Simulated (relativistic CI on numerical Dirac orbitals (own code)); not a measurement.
## Level scheme of Cm6+

Method of calculation: Dirac-Coulomb-Breit CI, KLI orbitals optimised for each configuration, a model potential for QED, valence Slater integrals scaled by 0.8 (own radial code, finite nucleus).

Configuration list (outside the closed core [Rn]): 5f⁴.

The lowest level is 5f⁴ ⁵I4, with 75 % of that term; Hund's rules for 5f⁴ give ⁵I with J = 4, in agreement.

```csv
No.,Configuration,Term,J,E (eV),%,Next component (%),Landé g
1,5f⁴,⁵I,4,0.0000,75,21 ³H,0.659
2,5f⁴,⁵I,5,0.8888,88,11 ³H,0.915
3,5f⁴,⁵F,2,1.5561,28,24 ³F,0.930
4,5f⁴,⁵I,6,1.5803,81,12 ³K,1.045
5,5f⁴,⁵F,1,2.0435,75,22 ³D,0.145
6,5f⁴,⁵I,7,2.0629,56,29 ³K,1.098
7,5f⁴,³G,4,2.0867,28,14 ⁵I,1.012
8,5f⁴,⁵F,3,2.4053,56,24 ³G,1.103
9,5f⁴,³K,8,2.4214,34,33 ⁵I,1.117
10,5f⁴,⁵G,2,2.5365,54,19 ⁵F,0.613
11,5f⁴,⁵G,3,2.6659,53,18 ³G,0.963
12,5f⁴,⁵S,2,2.6862,50,27 ³P,1.620
13,5f⁴,³K,6,2.9278,76,15 ⁵I,0.903
14,5f⁴,³G,5,3.0878,31,24 ⁵F,1.183
15,5f⁴,³L,7,3.1509,52,33 ⁵I,0.994
16,5f⁴,⁵F,4,3.2910,66,10 ³H,1.231
17,5f⁴,³M,8,3.4168,41,38 ⁵I,1.050
18,5f⁴,⁵G,4,3.7669,62,24 ³H,1.036
19,5f⁴,⁵F,2,3.8376,33,24 ¹D,1.132
20,5f⁴,⁵D,0,3.8464,54,43 ³P,
21,5f⁴,³G,3,3.8824,52,26 ⁵G,0.896
22,5f⁴,⁵F,5,3.9895,50,20 ⁵G,1.267
23,5f⁴,³P,1,4.1178,58,23 ³D,1.022
24,5f⁴,³F,2,4.1630,35,31 ¹D,1.106
25,5f⁴,³I,5,4.2447,52,21 ¹H,0.954
26,5f⁴,³L,8,4.3505,65,28 ¹L,1.008
27,5f⁴,³F,4,4.3860,47,17 ⁵D,1.195
28,5f⁴,³M,9,4.3909,64,36 ³L,1.046
29,5f⁴,³D,3,4.4180,43,26 ³F,1.255
30,5f⁴,³H,5,4.4449,46,43 ⁵G,1.128
31,5f⁴,⁵D,1,4.4791,80,20 ³P,1.499
32,5f⁴,⁵G,6,4.4866,53,31 ³H,1.227
33,5f⁴,³P,0,4.5114,87,13 ⁵D,
34,5f⁴,³K,7,4.6590,54,32 ³L,0.993
35,5f⁴,³F,2,4.7093,49,22 ⁵G,0.720
36,5f⁴,³I,6,4.7484,51,34 ³H,1.082
37,5f⁴,³F,4,4.7724,35,23 ¹G,1.088
38,5f⁴,³M,8,4.8809,34,28 ³K,1.053
39,5f⁴,⁵D,2,5.0147,78,10 ³P,1.447
40,5f⁴,³I,7,5.0538,60,26 ¹K,1.085
41,5f⁴,³H,6,5.1996,51,22 ¹I,1.129
42,5f⁴,³G,4,5.2023,57,13 ³H,1.065
43,5f⁴,³M,10,5.2741,80,20 ¹N,1.079
44,5f⁴,⁵D,3,5.3718,41,23 ³D,1.288
45,5f⁴,³F,3,5.6307,66,12 ⁵D,1.115
```

Energies count from the lowest computed level.

The mean weight of the leading LS term, summed over parents, in these 45 levels is 55 %, and that of the leading jj configuration (from the same eigenvectors) 71 %, so jj coupling describes them better and the LS labels are nominal.

One configuration and one scale for all Slater integrals: terms of lower spin can come out thousands of cm⁻¹ low, and their order can be wrong.

LS names give the leading component of a level, which can be under half, so a name can repeat, a term be missing and a line seem to break the LS rules.

Cost: the calculation behind this needed 0.15 s on one thread (processor not recorded).
